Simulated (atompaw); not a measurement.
# Scattering properties, PAW (atompaw) potential for Cl (Z = 17)

chlorine, PAW, made with atompaw 4.2.0.5 (PBE, scalar-relativistic). Core [Ne], reference 3s2 3p4.5 (charge +0.5). Waves: 3s (bound): rc 1.40 bohr; 3s channel at -1.55 Ry: rc 1.40 bohr; 3p (bound): rc 1.40 bohr; 3p channel at -0.55 Ry: rc 1.40 bohr; 3d channel at 0.15 Ry: rc 1.40 bohr; 3d channel at 2.45 Ry: rc 1.40 bohr. Local part: bessel scheme, radius 1.05 bohr. Core correction: smooth core density matched at 0.85 bohr. Augmentation charge: gaussian compensation charge, radius 1.05 bohr; PAW radius 1.40 bohr; waves and projectors: custom rrkj vanderbiltortho.

The phase is arctan(r·u′/u) with u = r·R(r), unwrapped; energies in Ry, scanned from -4 to 5 Ry. A pole is an energy at which the radial function vanishes at the test radius. The pseudo phase is shifted by a multiple of π to meet the all-electron one at the reference energy, and phase errors are pseudo minus all-electron; the curves can meet again beyond the range given. Levels narrower than the energy grid can be missing from the lists of poles.

| channel | radius (bohr) | reference energy (Ry) | poles, all-electron | poles, pseudo | unbroken range about the reference energy with phases within 0.05 rad | phase error 1 Ry above the reference energy (rad) |
| --- | --- | --- | --- | --- | --- | --- |
| s | 1.41 | -1.92 | 4.23 | 4.18 | the whole range | -0.000 |
| p | 1.41 | -1.01 | none | none | the whole range | -0.000 |
| d | 1.41 | 0.15 | none | none | the whole range | -0.000 |

Phases in the d channel:

| E (Ry) | all-electron | pseudo |
| --- | --- | --- |
| -4.00 | 1.204 | 1.204 |
| -3.52 | 1.179 | 1.180 |
| -3.04 | 1.150 | 1.150 |
| -2.56 | 1.114 | 1.114 |
| -2.08 | 1.069 | 1.069 |
| -1.60 | 1.010 | 1.010 |
| -1.12 | 0.930 | 0.930 |
| -0.64 | 0.817 | 0.817 |
| -0.16 | 0.651 | 0.651 |
| 0.32 | 0.398 | 0.398 |
| 0.80 | 0.032 | 0.032 |
| 1.28 | -0.397 | -0.397 |
| 1.76 | -0.762 | -0.762 |
| 2.24 | -1.015 | -1.015 |
| 2.72 | -1.182 | -1.182 |
| 3.20 | -1.296 | -1.296 |
| 3.68 | -1.379 | -1.379 |
| 4.16 | -1.441 | -1.441 |
| 4.64 | -1.491 | -1.490 |

Timing: the atompaw run behind this took 1.1 s (wall time) on one thread (processor not recorded).
